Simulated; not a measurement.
Exchange energies: the exact (Fock) value of the Kohn-Sham orbitals and density-functional approximations, in hartree. Species: Kr [Kr]; Ac2+ [Rn] 7s1; Li [He] 2s1; P4+ [Ne] 3s1. Calculated with a radial shooting solver on a logarithmic mesh with Libxc functionals: non-relativistic Kohn-Sham, LDA (Slater exchange, Perdew-Wang correlation), spin-polarised, spherical densities, point nucleus. Every spin shell is full or empty, so the densities are truly spherical. Functionals are evaluated on that one density, not self-consistently.

| functional | Kr | Ac2+ | Li | P4+ |
|---|---|---|---|---|
| exact | -93.6838 | -407.973 | -1.75072 | -21.2564 |
| LDA | -88.536 | -393.02 | -1.5143 | -19.480 |
| B88 | -93.767 | -408.08 | -1.7487 | -21.254 |
| PBE | -93.319 | -406.45 | -1.7314 | -21.130 |
| revPBE | -93.489 | -406.77 | -1.7557 | -21.233 |
| PW86 | -93.736 | -406.09 | -1.7629 | -21.365 |
| WC | -92.805 | -405.41 | -1.6949 | -20.894 |
| AM05 | -88.945 | -393.74 | -1.5676 | -19.723 |
| G96 | -94.015 | -409.75 | -1.7515 | -21.278 |
| TPSS | -93.605 | -405.98 | -1.7589 | -21.309 |
| SCAN | -93.940 | -407.98 | -1.7534 | -21.318 |
| MVS | -93.744 | -408.04 | -1.7526 | -21.207 |

Cost: 4 timed runs behind this took 0.08 to 0.33 s of wall time each, on one thread (processor not recorded).
